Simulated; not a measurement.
Nudged elastic band run: BF₃H

The input (input.yaml):

```yaml
crystal:
  periodic: [false, false, false]
  atoms:
    - { symbol: B, position_ang: [0.0, 0.0, -0.264125] }
    - { symbol: F, position_ang: [0.0, 0.0, 1.049847] }
    - { symbol: F, position_ang: [1.137678, 0.0, -0.920888] }
    - { symbol: F, position_ang: [-1.137678, 0.0, -0.920888] }
    - { symbol: H, position_ang: [0.0, 0.0, 4.096052] }
magnetization:
  spin_polarized: true
  initial_magnetization: 1
basis:
  gaussian: { orbitals: def2-SVP }
hamiltonian:
  xc: b3lyp
neb:
  order_check: false
  images: 9
  f_tol: 0.05
  max_iterations: 60
  final_atoms:
    - { symbol: B, position_ang: [0.01593686, -0.40372348, -0.34339951] }
    - { symbol: F, position_ang: [-0.46799838, -0.25431344, 2.03401771] }
    - { symbol: F, position_ang: [1.1171467, 0.25264371, -0.00806166] }
    - { symbol: F, position_ang: [-1.02481541, 0.25264371, -0.79291551] }
    - { symbol: H, position_ang: [0.35973024, 0.15274949, 2.15035698] }
  initial_path:
    images:
      - { positions_ang: [[0.0, 0.0, -0.264125], [0.0, 0.0, 1.049847], [1.137678, 0.0, -0.920888], [-1.137678, 0.0, -0.920888], [0.0, 0.0, 4.096052]] }
      - { positions_ang: [[0.0, 0.0, -0.21130008], [0.0, 0.0, 1.15387752], [1.1387624, 0.0, -0.86871048], [-1.1387624, 0.0, -0.86871048], [0.0, 0.0, 3.83484152]] }
      - { positions_ang: [[0.0, 0.0, -0.15847516], [0.0, 0.0, 1.25790804], [1.1398468, 0.0, -0.81653296], [-1.1398468, 0.0, -0.81653296], [0.0, 0.0, 3.57363104]] }
      - { positions_ang: [[0.0, 0.0, -0.10565024], [0.0, 0.0, 1.36193856], [1.1409312, 0.0, -0.76435544], [-1.1409312, 0.0, -0.76435544], [0.0, 0.0, 3.31242056]] }
      - { positions_ang: [[0.0, 0.0, -0.05282532], [0.0, 0.0, 1.46596908], [1.1420156, 0.0, -0.71217792], [-1.1420156, 0.0, -0.71217792], [0.0, 0.0, 3.05121008]] }
      - { positions_ang: [[0.0, 0.0, -4.0e-07], [0.0, 0.0, 1.5699996], [1.1431, 0.0, -0.6600004], [-1.1431, 0.0, -0.6600004], [0.0, 0.0, 2.7899996]] }
      - { positions_ang: [[0.00318737, -0.0807447, -0.06868022], [-0.09359968, -0.05086269, 1.66280322], [1.13790934, 0.05052874, -0.52961265], [-1.11944308, 0.05052874, -0.68658342], [0.07194605, 0.0305499, 2.66207108]] }
      - { positions_ang: [[0.00637474, -0.16148939, -0.13736004], [-0.18719935, -0.10172537, 1.75560684], [1.13271868, 0.10105749, -0.39922491], [-1.09578617, 0.10105749, -0.71316644], [0.14389209, 0.0610998, 2.53414255]] }
      - { positions_ang: [[0.00956212, -0.24223409, -0.20603987], [-0.28079903, -0.15258806, 1.84841047], [1.12752802, 0.15158623, -0.26883716], [-1.07212925, 0.15158623, -0.73974947], [0.21583814, 0.0916497, 2.40621403]] }
      - { positions_ang: [[0.01274949, -0.32297879, -0.27471969], [-0.3743987, -0.20345075, 1.94121409], [1.12233736, 0.20211497, -0.13844941], [-1.04847233, 0.20211497, -0.76633249], [0.28778419, 0.12219959, 2.2782855]] }
      - { positions_ang: [[0.01593686, -0.40372348, -0.34339951], [-0.46799838, -0.25431344, 2.03401771], [1.1171467, 0.25264371, -0.00806166], [-1.02481541, 0.25264371, -0.79291551], [0.35973024, 0.15274949, 2.15035698]] }
```

Run as:

```bash
$ dft run input.yaml --threads 1 --pin off --max-ram 2048MiB --backend cpu --events-out ev --progress --plain --runs-dir out
```

Output, in part (warnings, iteration lines):

```
NEB end point (image 0): max|allowed force component| = 4.569e-3 eV/Å (the criterion of neb.relax_end_points is 1.000e-2)
NEB end point (image 10): max|allowed force component| = 6.459e-3 eV/Å (the criterion of neb.relax_end_points is 1.000e-2)
NEB iter   1: max|band force component| = 1.086e1 eV/Å  barrier→ = 3.3602 eV  barrier← = 1.8668 eV  Δτ_max = 0.1931 Å  (287 SCF iters)
NEB iter   2: max|band force component| = 3.014e0 eV/Å  barrier→ = 2.5198 eV  barrier← = 1.0264 eV  Δτ_max = 0.1987 Å  (282 SCF iters)
NEB iter   3: max|band force component| = 6.356e0 eV/Å  barrier→ = 2.3284 eV  barrier← = 0.8350 eV  Δτ_max = 0.1038 Å  (282 SCF iters)
NEB iter   4: max|band force component| = 3.052e0 eV/Å  barrier→ = 2.1248 eV  barrier← = 0.6313 eV  Δτ_max = 0.2000 Å  (261 SCF iters)
NEB iter   5: max|band force component| = 1.825e0 eV/Å  barrier→ = 1.7233 eV  barrier← = 0.2299 eV  Δτ_max = 0.2000 Å  (272 SCF iters)
NEB iter   6: max|band force component| = 3.021e0 eV/Å  barrier→ = 2.1371 eV  barrier← = 0.6437 eV  Δτ_max = 0.1033 Å  (268 SCF iters)
NEB iter   7: max|band force component| = 1.591e0 eV/Å  barrier→ = 2.3696 eV  barrier← = 0.8762 eV  Δτ_max = 0.1010 Å  (267 SCF iters)
NEB iter   8: max|band force component| = 1.684e0 eV/Å  barrier→ = 1.9989 eV  barrier← = 0.5055 eV  Δτ_max = 0.1021 Å  (264 SCF iters)
NEB iter   9: max|band force component| = 1.648e0 eV/Å  barrier→ = 1.9323 eV  barrier← = 0.4389 eV  Δτ_max = 0.0508 Å  (258 SCF iters)
NEB iter  10: max|band force component| = 7.516e-1 eV/Å  barrier→ = 1.9443 eV  barrier← = 0.4509 eV  Δτ_max = 0.1017 Å  (258 SCF iters)
NEB iter  11: max|band force component| = 2.049e0 eV/Å  barrier→ = 2.0470 eV  barrier← = 0.5536 eV  Δτ_max = 0.0504 Å  (257 SCF iters)
NEB iter  12: max|band force component| = 1.075e0 eV/Å  barrier→ = 2.0549 eV  barrier← = 0.5615 eV  Δτ_max = 0.1005 Å  (260 SCF iters)
NEB iter  13: max|band force component| = 1.071e0 eV/Å  barrier→ = 2.1847 eV  barrier← = 0.6913 eV  Δτ_max = 0.1009 Å  (257 SCF iters)
NEB iter  14: max|band force component| = 1.137e0 eV/Å  barrier→ = 2.3583 eV  barrier← = 0.8649 eV  Δτ_max = 0.1018 Å  (270 SCF iters)
NEB iter  15: max|band force component| = 2.396e0 eV/Å  barrier→ = 2.0787 eV  barrier← = 0.5853 eV  Δτ_max = 0.0500 Å  (264 SCF iters)
NEB iter  16: max|band force component| = 2.171e0 eV/Å  barrier→ = 1.7681 eV  barrier← = 0.2747 eV  Δτ_max = 0.1001 Å  (263 SCF iters)
NEB iter  17: max|band force component| = 8.613e-1 eV/Å  barrier→ = 1.7736 eV  barrier← = 0.2802 eV  Δτ_max = 0.1400 Å  (246 SCF iters)
NEB iter  18: max|band force component| = 1.163e0 eV/Å  barrier→ = 1.9783 eV  barrier← = 0.4849 eV  Δτ_max = 0.0717 Å  (252 SCF iters)
NEB iter  19: max|band force component| = 1.055e0 eV/Å  barrier→ = 2.0558 eV  barrier← = 0.5624 eV  Δτ_max = 0.0715 Å  (264 SCF iters)
NEB iter  20: max|band force component| = 1.233e0 eV/Å  barrier→ = 2.2633 eV  barrier← = 0.7699 eV  Δτ_max = 0.0361 Å  (257 SCF iters)
NEB iter  21: max|band force component| = 1.266e0 eV/Å  barrier→ = 2.2806 eV  barrier← = 0.7872 eV  Δτ_max = 0.0722 Å  (267 SCF iters)
NEB iter  22: max|band force component| = 9.937e-1 eV/Å  barrier→ = 2.0685 eV  barrier← = 0.5751 eV  Δτ_max = 0.0716 Å  (257 SCF iters)
NEB iter  23: max|band force component| = 7.974e-1 eV/Å  barrier→ = 1.7491 eV  barrier← = 0.2557 eV  Δτ_max = 0.1428 Å  (259 SCF iters)
NEB iter  24: max|band force component| = 1.106e0 eV/Å  barrier→ = 1.8457 eV  barrier← = 0.3523 eV  Δτ_max = 0.0717 Å  (260 SCF iters)
NEB iter  25: max|band force component| = 8.190e-1 eV/Å  barrier→ = 2.0212 eV  barrier← = 0.5277 eV  Δτ_max = 0.0728 Å  (253 SCF iters)
NEB iter  26: max|band force component| = 5.695e-1 eV/Å  barrier→ = 2.1731 eV  barrier← = 0.6797 eV  Δτ_max = 0.0731 Å  (260 SCF iters)
NEB iter  27: max|band force component| = 9.410e-1 eV/Å  barrier→ = 2.3704 eV  barrier← = 0.8770 eV  Δτ_max = 0.0360 Å  (254 SCF iters)
NEB iter  28: max|band force component| = 8.096e-1 eV/Å  barrier→ = 2.3387 eV  barrier← = 0.8453 eV  Δτ_max = 0.0360 Å  (247 SCF iters)
NEB iter  29: max|band force component| = 9.517e-1 eV/Å  barrier→ = 2.2731 eV  barrier← = 0.7797 eV  Δτ_max = 0.0719 Å  (247 SCF iters)
NEB iter  30: max|band force component| = 1.049e0 eV/Å  barrier→ = 2.1101 eV  barrier← = 0.6167 eV  Δτ_max = 0.1432 Å  (250 SCF iters)
NEB iter  31: max|band force component| = 6.619e-1 eV/Å  barrier→ = 1.5756 eV  barrier← = 0.0822 eV  Δτ_max = 0.1405 Å  (250 SCF iters)
NEB iter  32: max|band force component| = 5.505e-1 eV/Å  barrier→ = 1.5453 eV  barrier← = 0.0519 eV  Δτ_max = 0.1484 Å  (245 SCF iters)
NEB iter  33: max|band force component| = 2.195e0 eV/Å  barrier→ = 1.6580 eV  barrier← = 0.1646 eV  Δτ_max = 0.0732 Å  (242 SCF iters)
NEB iter  34: max|band force component| = 1.115e0 eV/Å  barrier→ = 1.8051 eV  barrier← = 0.3117 eV  Δτ_max = 0.1470 Å  (243 SCF iters)
NEB iter  35: max|band force component| = 9.512e-1 eV/Å  barrier→ = 1.9809 eV  barrier← = 0.4875 eV  Δτ_max = 0.1470 Å  (257 SCF iters)
NEB iter  36: max|band force component| = 1.416e0 eV/Å  barrier→ = 2.3845 eV  barrier← = 0.8911 eV  Δτ_max = 0.0729 Å  (252 SCF iters)
NEB iter  37: max|band force component| = 1.291e0 eV/Å  barrier→ = 2.5947 eV  barrier← = 1.1013 eV  Δτ_max = 0.0726 Å  (258 SCF iters)
NEB iter  38: max|band force component| = 1.555e0 eV/Å  barrier→ = 2.4272 eV  barrier← = 0.9338 eV  Δτ_max = 0.0726 Å  (259 SCF iters)
NEB iter  39: max|band force component| = 1.242e0 eV/Å  barrier→ = 2.1260 eV  barrier← = 0.6326 eV  Δτ_max = 0.0731 Å  (259 SCF iters)
NEB iter  40: max|band force component| = 3.944e0 eV/Å  barrier→ = 2.0103 eV  barrier← = 0.5169 eV  Δτ_max = 0.0361 Å  (254 SCF iters)
NEB iter  41: max|band force component| = 2.207e0 eV/Å  barrier→ = 1.8411 eV  barrier← = 0.3477 eV  Δτ_max = 0.0725 Å  (251 SCF iters)
NEB iter  42: max|band force component| = 1.302e0 eV/Å  barrier→ = 1.7070 eV  barrier← = 0.2136 eV  Δτ_max = 0.1456 Å  (258 SCF iters)
NEB iter  43: max|band force component| = 2.554e0 eV/Å  barrier→ = 1.5928 eV  barrier← = 0.0994 eV  Δτ_max = 0.0719 Å  (264 SCF iters)
NEB iter  44: max|band force component| = 1.032e0 eV/Å  barrier→ = 1.5690 eV  barrier← = 0.0756 eV  Δτ_max = 0.1428 Å  (255 SCF iters)
NEB iter  45: max|band force component| = 3.418e-1 eV/Å  barrier→ = 1.5576 eV  barrier← = 0.0642 eV  CI = image 8  Δτ_max = 0.2000 Å  (255 SCF iters)
NEB iter  46: max|band force component| = 2.624e-1 eV/Å  barrier→ = 1.5431 eV  barrier← = 0.0497 eV  CI = image 8  Δτ_max = 0.2000 Å  (256 SCF iters)
NEB iter  47: max|band force component| = 5.193e-1 eV/Å  barrier→ = 1.5166 eV  barrier← = 0.0232 eV  CI = image 9  Δτ_max = 0.0996 Å  (258 SCF iters)
NEB iter  48: max|band force component| = 2.446e0 eV/Å  barrier→ = 1.5281 eV  barrier← = 0.0347 eV  CI = image 7  Δτ_max = 0.0507 Å  (252 SCF iters)
NEB iter  49: max|band force component| = 1.344e0 eV/Å  barrier→ = 1.5495 eV  barrier← = 0.0560 eV  CI = image 7  Δτ_max = 0.0500 Å  (254 SCF iters)
NEB iter  50: max|band force component| = 1.183e0 eV/Å  barrier→ = 1.5508 eV  barrier← = 0.0574 eV  CI = image 7  Δτ_max = 0.0504 Å  (246 SCF iters)
NEB iter  51: max|band force component| = 1.029e0 eV/Å  barrier→ = 1.5474 eV  barrier← = 0.0540 eV  CI = image 7  Δτ_max = 0.1012 Å  (248 SCF iters)
NEB iter  52: max|band force component| = 4.988e-1 eV/Å  barrier→ = 1.5321 eV  barrier← = 0.0387 eV  CI = image 7  Δτ_max = 0.1947 Å  (246 SCF iters)
NEB iter  53: max|band force component| = 2.391e0 eV/Å  barrier→ = 1.5214 eV  barrier← = 0.0280 eV  CI = image 7  Δτ_max = 0.1023 Å  (257 SCF iters)
NEB iter  54: max|band force component| = 5.677e-1 eV/Å  barrier→ = 1.5202 eV  barrier← = 0.0268 eV  CI = image 9  Δτ_max = 0.2000 Å  (255 SCF iters)
NEB iter  55: max|band force component| = 1.041e0 eV/Å  barrier→ = 1.5202 eV  barrier← = 0.0268 eV  CI = image 9  Δτ_max = 0.0965 Å  (250 SCF iters)
NEB iter  56: max|band force component| = 1.144e0 eV/Å  barrier→ = 1.5202 eV  barrier← = 0.0268 eV  CI = image 9  Δτ_max = 0.0493 Å  (241 SCF iters)
NEB iter  57: max|band force component| = 2.990e-1 eV/Å  barrier→ = 1.5202 eV  barrier← = 0.0268 eV  CI = image 9  Δτ_max = 0.0999 Å  (221 SCF iters)
NEB iter  58: max|band force component| = 1.982e0 eV/Å  barrier→ = 1.5202 eV  barrier← = 0.0268 eV  CI = image 9  Δτ_max = 0.0499 Å  (246 SCF iters)
NEB iter  59: max|band force component| = 9.748e-1 eV/Å  barrier→ = 1.5202 eV  barrier← = 0.0268 eV  CI = image 9  Δτ_max = 0.1011 Å  (226 SCF iters)
NEB iter  60: max|band force component| = 2.657e-1 eV/Å  barrier→ = 1.5202 eV  barrier← = 0.0268 eV  CI = image 9  Δτ_max = 0.2000 Å  (240 SCF iters)
Error: NEB band did not converge after 60 iterations: max|band force component| = 2.66e-1 eV/Å (threshold 5.0e-2); raise `neb.max_iterations` in a new run, which can start from the last band evaluated (`neb.initial_path`, with `crystal.atoms` and `neb.final_atoms` set to its first and last images), …
```

The run ended unconverged. The band didn't meet its force threshold, so its energies are provisional: the largest band force was still 0.27 eV/Å, and over the last iterations the top stayed at 1.52 eV.

Final band (atoms are numbered from 1 in the order of the input):

```tsv
image	path coordinate (Å)	energy (kJ/mol)	B1–F2 (Å)	F2–H5 (Å)
0	0.00	0.0	1.31	3.05
1	0.79	0.0	1.31	3.10
2	1.58	0.0	1.31	3.17
3	2.37	0.1	1.31	3.47
4	3.17	0.8	1.31	2.89
5	3.99	1.1	1.31	2.57
6	4.82	84.1	1.41	1.57
7	5.64	146.6	2.37	0.93
8	6.46	144.1	2.43	0.93
9	7.28	146.7	2.42	0.93
10	8.09	144.1	2.43	0.93
```

Run time: 20 min on 1 thread of Arm Neoverse V1, with other jobs on the host, peak memory 0.14 GiB.
